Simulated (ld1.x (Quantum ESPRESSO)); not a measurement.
# Logarithmic derivatives: lutetium (Lu), PAW

- Element: lutetium
- Generator: ld1.x (Quantum ESPRESSO) 7.5
- Type: PAW
- Functional: PBE
- Relativity: scalar-relativistic
- Frozen core: [Kr] 4d10 5s2
- Valence charge: 23
- Reference configuration: 4f14 5p6 5d1 6s0 6p0 (charge +2)
- Partial waves: 6s (bound, empty): rcut 2.40, rcutus 3.05 bohr; 6s channel at -0.05 Ry: rcut 2.40, rcutus 3.05 bohr; 5p (bound): rcut 1.80, rcutus 2.00 bohr; 6p (bound, empty): rcut 1.80, rcutus 2.00 bohr; 5d (bound): rcut 2.05, rcutus 2.45 bohr; 5d channel at 4.75 Ry: rcut 2.05, rcutus 2.45 bohr; 4f (bound): rcut 0.95, rcutus 1.15 bohr; 4f channel at -0.3 Ry: rcut 0.95, rcutus 1.15 bohr
- Local potential: all-electron potential smoothed inside 2.70 bohr (lloc = -2)
- Core correction: Bessel-smoothed model core inside 1.20 bohr
- Augmentation charge: BESSEL, radius 0.90 bohr

The phase is arctan(r·u′/u) with u = r·R(r), unwrapped; energies in Ry, scanned from -5 to 5 Ry. A pole is an energy at which the radial function vanishes at the test radius. The pseudo phase is shifted by a multiple of π to meet the all-electron one at the reference energy, and phase errors are pseudo minus all-electron; the curves can meet again beyond the range given. Levels narrower than the energy grid can be missing from the lists of poles.

| channel | radius (bohr) | reference energy (Ry) | poles, all-electron | poles, pseudo | unbroken range about the reference energy with phases within 0.05 rad | phase error 1 Ry above the reference energy (rad) |
| --- | --- | --- | --- | --- | --- | --- |
| s | 3.30 | -1.21 | -0.06 | -0.06, 2.70 | below 1.8 | -0.000 |
| p | 3.30 | -0.84 | -3.38, 1.05 | -3.38, 1.05 | below 3.4 | +0.000 |
| d | 3.30 | -1.11 | -0.79, 3.08 | -0.79, 3.11 | below 0.5 | +0.007 |
| f | 3.30 | -1.79 | -1.79, 1.67 | -1.79, 1.69 | below 2.9 | +0.000 |

Phases in the f channel:

| E (Ry) | all-electron | pseudo |
| --- | --- | --- |
| -5.00 | 1.431 | 1.431 |
| -4.48 | 1.422 | 1.422 |
| -3.96 | 1.412 | 1.412 |
| -3.44 | 1.399 | 1.399 |
| -2.92 | 1.383 | 1.383 |
| -2.40 | 1.361 | 1.361 |
| -1.88 | 1.313 | 1.313 |
| -1.36 | -1.849 | -1.849 |
| -0.84 | -1.936 | -1.936 |
| -0.32 | -2.144 | -2.144 |
| 0.20 | -3.082 | -3.080 |
| 0.72 | -4.331 | -4.328 |
| 1.24 | -4.611 | -4.607 |
| 1.76 | -4.730 | -4.724 |
| 2.28 | -4.823 | -4.810 |
| 2.80 | -4.951 | -4.914 |
| 3.32 | -5.336 | -5.139 |
| 3.84 | -7.097 | -6.262 |
| 4.36 | -7.607 | -7.436 |
| 4.88 | -7.735 | -7.659 |

Run time: the run behind this took 12 s (wall time) on one thread (processor not recorded).
